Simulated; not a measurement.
Species: Pd3+. Configuration: [Kr] 4d6.5 4f0.5 (fractional occupations, a model configuration).

All-electron calculation, scalar-relativistic Kohn-Sham, LDA (Slater exchange, Perdew-Wang correlation), spin-unpolarised, spherical densities, finite nucleus; Fermi nuclear charge, rms radius 4.5318 fm. Program: a radial shooting solver on a logarithmic mesh with Libxc functionals.

Energy parts (eV):
total: -137091.975
kinetic: 142159.999
electron-nucleus: -329459.719
Hartree: 53948.415
exchange-correlation: -3740.671

Orbitals (lengths in bohr, moments of r in powers of bohr; r(max) is where P^2 peaks):
| orbital | occ. | eigenvalue (eV) | r(max) | <r^4> | <r^2> |
|---|---|---|---|---|---|
| 1s | 2 | -24181.25 | 0.02068 | 4.900e-06 | 0.001374 |
| 2s | 2 | -3571.620 | 0.1169 | 0.0008780 | 0.02261 |
| 2p | 6 | -3209.241 | 0.09341 | 0.0006281 | 0.01779 |
| 3s | 2 | -681.5570 | 0.3422 | 0.04189 | 0.1652 |
| 3p | 6 | -562.4323 | 0.3352 | 0.04496 | 0.1670 |
| 3d | 10 | -372.6369 | 0.2818 | 0.04391 | 0.1527 |
| 4s | 2 | -130.4747 | 0.8469 | 1.459 | 0.9884 |
| 4p | 6 | -95.7766 | 0.9022 | 2.176 | 1.184 |
| 4d | 6.5 | -45.6135 | 1.050 | 6.583 | 1.936 |
| 4f | 0.5 | -11.4049 | 3.418 | 512.0 | 17.54 |

The highest occupied level is 4f at -11.405 eV. The electron density at the nucleus is 1.354e+05 e/bohr^3 (large components only). The density falls to 0.001 e/bohr^3 at r = 3.55 bohr. Summed over all electrons, <r^2> = 33.45 bohr^2, which gives a Langevin (diamagnetic) susceptibility term of -26.5 x 10^-6 cm^3/mol.

Run time: the run behind this took 0.1 s of wall time on one thread (processor not recorded).
